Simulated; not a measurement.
Values are calculated unless marked as measured or tabulated.
Ce, 58 electrons, occupied as [Xe] 4f0.5 5d1.5 6s2 (fractional occupations, a model configuration). Level of theory: scalar-relativistic Kohn-Sham, LDA (Slater exchange, Perdew-Wang correlation), spin-unpolarised, spherical densities, point nucleus (a radial shooting solver on a logarithmic mesh with Libxc functionals).

Normalised radial functions P(r) = r R(r), r in bohr:

r	4p	5s
0.002538	0.0091	0.0748
0.003468	0.0156	0.0933
0.0047	0.0263	0.1132
0.00637	0.0440	0.1327
0.008702	0.0736	0.1484
0.01179	0.1190	0.1529
0.01598	0.1866	0.1376
0.02184	0.2828	0.0904
0.02959	0.3968	0.0074
0.04011	0.5049	-0.1044
0.05479	0.5484	-0.2123
0.07426	0.4366	-0.2429
0.1006	0.1041	-0.1311
0.1375	-0.4061	0.1231
0.1863	-0.7855	0.3409
0.2525	-0.6529	0.2764
0.345	0.1400	-0.1410
0.4676	1.0666	-0.5127
0.6388	1.4138	-0.3342
0.8657	1.0217	0.3440
1.173	0.4415	0.9024
1.603	0.1041	0.8941
2.172	0.0128	0.5091
2.944	0.0007	0.1733
4.022	0.0000	0.0316
5.451	0.0000	0.0029
7.387	0.0000	0.0001
10.09	0.0000	0.0000
13.68	0.0000	0.0000

4p: eigenvalue -214.58 eV, 2 radial nodes at r = 0.108, 0.330 bohr, <r> = 0.674 bohr, 90 % of the charge inside 0.980 bohr. 5s: eigenvalue -42.394 eV, 4 radial nodes at r = 0.0303, 0.120, 0.316, 0.752 bohr, <r> = 1.50 bohr, 90 % of the charge inside 2.15 bohr.

Cost: the calculation behind this took 0.16 s of wall time on one thread (processor not recorded).
